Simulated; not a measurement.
Harmonic frequencies (cm⁻¹) at PBE0-D4/def2-TZVP from the program: 22, 48, 64, 242, 426, 601, 617, 719, 729, 741, 878, 954, 954, 958, 988, 1131, 2232, 2243, 2251, 2256, 2271.

Each molecule was computed in one conformer, which needn't be the lowest.

Which molecule is it?
A. `[SiH3]O[SiH2]Br`
B. `C[SiH](O)Cl`
C. `N[SiH2]N`
D. `O[SiH2][SiH2]Br`

A.

Wall-clock times of runs on species here: PBE0-D4/def2-TZVP vibrational analysis (4 runs), 53 s to 2.5 min each. They ran on 2 to 4 threads of AMD EPYC 7R13 (where recorded), plus one NVIDIA H100 GPU for one of the runs. Some shared hosts and GPUs; development build.
